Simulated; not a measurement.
Basis-set extrapolation for `C[Si](O)(S)BF` (PBE0-D4/def2-TZVP geometry, frozen core). Multiplicity 1, RHF reference.

```tsv
	def2-TZVPP	def2-QZVPP
HF	-927.077871	-927.109245
MP2 correlation	-1.056251	-1.143383
CCSD(T) correlation	-1.148489	not run
```

Energies in hartree. Use E(X) = E(∞) + A·exp(−7.88·√X) for Hartree–Fock and E(X) = E(∞) + B·X^(−2.97) for correlation, with X = 3 and 4, and add CCSD(T) minus MP2 of the smaller set to the MP2 limit.

What is the CCSD(T) energy at the basis-set limit?

HF limit: -927.109245 + (-0.031374) × 0.13774 = -927.11357. MP2 limit: -1.143383 + (-0.087132) × 0.74074 = -1.20793. Higher-order term: -1.148489 − (-1.056251) = -0.09224. Total: -928.41374 hartree, 117.6 kcal/mol below CCSD(T)/def2-TZVPP.

Wall time of a run on this molecule: PBE0-D4/def2-TZVP relaxation, 25 s. It ran on one NVIDIA H100 GPU, with 2 threads of AMD EPYC 7R13. Shared host and GPU; development build.
